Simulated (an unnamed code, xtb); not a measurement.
One start relaxed at several levels (xtb for GFN2-xTB, else the unnamed code in def2-TZVP; correlated levels with the program's default frozen cores; the unnamed code runs restricted): [H6NSi2]+ (intended: bonds 1 H–N, 5 H–Si, 2 N–Si), torsions set: Si1-N2-Si3-H7 = -60 deg, H4-Si1-N2-Si3 = 0 deg.

```xyz
9

Si     0.1746     0.9862    -1.4322
N     -0.3113     0.4812     0.0787
Si     0.0283    -1.0372     1.0818
H      1.0463     0.1004    -2.1712
H     -0.2928     2.2607    -1.9293
H     -0.9076     1.1166     0.5963
H     -0.4802    -2.1212     0.2493
H     -0.7344    -0.8001     2.3025
H      1.4772    -0.9866     1.2243
```
Charge +1, spin multiplicity 1.

MP2 started from a stationary point reached with PBE/def2-TZVP. The start has about Cs symmetry, which a relaxation tends to keep; saddle points are then followed down their imaginary modes, and whether a run stops on one can hang on numerical noise. Bonds are judged by distance (1.2 times the sum of covalent radii, 1.32 for bridging hydrogen, 1.5 where pieces are held stiffly; atoms across a flat four-ring of two O, N, S or halogen bridges, and doubly bridged s-block atoms, are not joined).

```csv
level,first stationary point,lowering from it (kcal/mol),final structure,point group,N–Si bonds (Å),N–H bonds (Å),Si–H bonds (Å),lowest mode (cm⁻¹),"rough cost (core-s, shared machine)"
GFN2-xTB,"first-order saddle, 67i cm⁻¹",0.3,same bonds,Cs,1.665 to 1.851,1.016,1.448 to 1.458,57,-
PBE,minimum,0.0,same bonds,Cs,1.653 to 1.831,1.027,1.478 to 1.487,133,200
PBE0,minimum,0.0,same bonds,Cs,1.637 to 1.814,1.018,1.468 to 1.478,135,300
MP2,minimum,0.0,same bonds,Cs,1.642 to 1.825,1.021,1.459 to 1.470,132,300 (from a pre-relaxed start)
```
